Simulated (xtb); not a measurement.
xtb input:

```bash
xtb mol.xyz --gfn 1 --opt tight --chrg 0 --uhf 0
```
mol.xyz:
```
5

F     -0.92925186     1.15465576    -0.28867094
C     -0.47716006     0.04464233     0.31775044
F     -1.09408911    -1.01463247    -0.23142999
Cl     1.28023052    -0.09512174     0.08181567
H     -0.69088967     0.08900590     1.38353929
```

Task: Predict the final energy.

Result: -17.18794 Eh (GFN1-xTB).
